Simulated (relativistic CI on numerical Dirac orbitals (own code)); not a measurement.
What each ingredient does to the levels of Es XL

Base calculation: Dirac-Coulomb-Breit CI, separate exchange-only KLI orbitals for each configuration, QED by a radiative potential, unscaled Slater integrals.

CI space (outside the closed core [Kr]): 4d¹⁰4f¹⁴, 4d¹⁰4f¹³5s, 4d¹⁰4f¹²5s², 4d¹⁰4f¹³5p, 4d¹⁰4f¹²5s5p, 4d¹⁰4f¹³5d, 4d¹⁰4f¹²5p², 4d¹⁰4f¹²5s5d, 4d⁹4f¹⁴5s, 4d⁹4f¹³5s², 4d¹⁰4f¹²5p5d, 4d¹⁰4f¹³5f, 4d⁹4f¹³5s5p, 4d⁹4f¹⁴5p, 4d¹⁰4f¹³6s, 4d¹⁰4f¹²5d². Levels of other configurations are missing.

The lowest level and the first level of each name with at least 55 % of one term (blank where a level has no safe partner in the second run):

| Level | Base (eV) | Shift (eV) |
| --- | --- | --- |
| 4d¹⁰4f¹⁴ ¹S0 | 0.000 | 0.000 |
| 4d¹⁰4f¹³5s ³F°4 | 246.780 | -1.400 |
| 4d¹⁰4f¹³5s ³F°2 | 264.955 | -1.401 |
| 4d¹⁰4f¹³5p ³D3 | 330.891 | -1.392 |
| 4d¹⁰4f¹³5p ³G3 | 349.288 | -1.383 |
| 4d¹⁰4f¹³5p ³G5 | 454.140 | -1.370 |
| 4d¹⁰4f¹³5p ³F4 | 457.793 | -1.354 |
| 4d¹⁰4f¹³5p ³D1 | 470.405 | -1.370 |
| 4d¹⁰4f¹²5s² ³H6 | 503.396 | -0.257 |
| 4d¹⁰4f¹²5s² ³F4 | 505.297 | -0.279 |
| 4d¹⁰4f¹²5s² ³H5 | 520.869 | -0.112 |
| 4d¹⁰4f¹²5s² ³P0 | 522.570 | -0.384 |
| 4d¹⁰4f¹²5s² ³F3 | 523.702 | -0.134 |
| 4d¹⁰4f¹²5s² ³P2 | 529.576 | -0.172 |
| 4d¹⁰4f¹²5s² ¹I6 | 531.011 | -0.189 |
| 4d¹⁰4f¹²5s² ³P1 | 533.622 | -0.207 |
| 4d¹⁰4f¹²5s² ³H4 | 540.225 | +0.025 |
| 4d¹⁰4f¹²5s² ¹S0 | 560.715 | -0.152 |
| 4d¹⁰4f¹³5d ³P°2 | 581.489 | -1.433 |
| 4d¹⁰4f¹²5s5p ³P°0 | 597.609 | -0.422 |
| 4d¹⁰4f¹³5d ³H°4 | 601.938 | -1.406 |
| 4d¹⁰4f¹³5d ³F°2 | 603.075 | -1.393 |

At this charge energies of transitions that change n are usually good to better than 1 %, and those within a shell (Δn = 0) to a few per cent.

Task: One thing was changed in a second run, which moved the levels as shown. Which?
A. configuration mixing switched off
B. Breit term removed
C. QED terms removed
D. P86 correlation estimate
E. one mean potential for all configurations

Result: E. One mean potential for all configurations. One potential for all configurations removes the relaxation of the orbitals, which moves whole configurations and changes the integrals a little.

LS names give the leading component of a level, which can be under half, so a name can repeat, a term be missing and a line seem to break the LS rules.

Time and hardware: of two timed runs behind this, the shorter took 2.9 s of wall time and the longer 4.2 s, on one thread (processor not recorded).
